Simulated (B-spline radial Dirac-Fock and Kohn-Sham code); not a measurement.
# Electron momentum distribution of At⁶⁺: Compton profiles

System: At⁶⁺, 1s2 2s2 2p6 3s2 3p6 3d10 4s2 4p6 4d10 4f14 5s2 5p6 5d10 6s1.

Model: the impulse approximation on Dirac-Fock densities. Program: a radial B-spline solver. pz is in atomic units of momentum; subshell profiles are per electron, for a selection of subshells; open shells are spread over both j values by their weights.

| pz | J total | J 1s1/2 | J 4f7/2 | J 6s1/2 |
| --- | --- | --- | --- | --- |
| 0 | 7.374 | 0.00838 | 0.0564 | 0.642 |
| 0.1 | 7.358 | 0.00838 | 0.0564 | 0.628 |
| 0.2 | 7.311 | 0.00838 | 0.0564 | 0.590 |
| 0.3 | 7.238 | 0.00838 | 0.0564 | 0.532 |
| 0.4 | 7.145 | 0.00838 | 0.0564 | 0.460 |
| 0.5 | 7.039 | 0.00838 | 0.0564 | 0.383 |
| 0.6 | 6.927 | 0.00838 | 0.0564 | 0.307 |
| 0.8 | 6.703 | 0.00838 | 0.0564 | 0.180 |
| 1 | 6.486 | 0.00837 | 0.0564 | 0.103 |
| 1.2 | 6.265 | 0.00837 | 0.0564 | 0.0686 |
| 1.4 | 6.020 | 0.00837 | 0.0564 | 0.0599 |
| 1.6 | 5.739 | 0.00837 | 0.0564 | 0.0593 |
| 1.8 | 5.423 | 0.00837 | 0.0564 | 0.0574 |
| 2 | 5.085 | 0.00837 | 0.0564 | 0.0513 |
| 2.5 | 4.257 | 0.00836 | 0.0562 | 0.0278 |
| 3 | 3.596 | 0.00835 | 0.0558 | 0.0118 |
| 4 | 2.831 | 0.00833 | 0.0536 | 0.00588 |
| 5 | 2.401 | 0.00831 | 0.0492 | 0.00506 |
| 7 | 1.683 | 0.00824 | 0.0359 | 0.00126 |
| 10 | 0.9628 | 0.00810 | 0.0175 | 0.000622 |
| 15 | 0.4746 | 0.00778 | 0.00408 | 0.000159 |
| 20 | 0.2686 | 0.00735 | 0.000924 | 5.78e-05 |
| 30 | 0.1058 | 0.00631 | 5.98e-05 | 3.00e-05 |
| 40 | 0.04997 | 0.00518 | 5.74e-06 | 5.66e-06 |
| 60 | 0.01617 | 0.00320 | < 1e-6 | 1.77e-06 |
| 100 | 0.003601 | 0.00111 | < 1e-6 | < 1e-6 |

J(0) = 7.374. The 5d5/2 subshell gives the largest part, 15 %.

Mean momentum ⟨p⟩ by subshell (a.u.): 1s1/2 96.3, 2s1/2 34.3, 2p1/2 44.8, 2p3/2 37.7, 3s1/2 17.2, 3p1/2 20.5, 3p3/2 18.3, 3d3/2 22.1, 3d5/2 21.4, 4s1/2 9.05, 4p1/2 10.2, 4p3/2 9.28, 4d3/2 10.4, 4d5/2 10.1, 4f5/2 10.7, 4f7/2 10.6, 5s1/2 4.16, 5p1/2 4.45, 5p3/2 4.04, 5d3/2 3.97, 5d5/2 3.84, 6s1/2 1.86.

Values without a named source are computed, but for edge energies of neutral atoms, which are taken from tables.
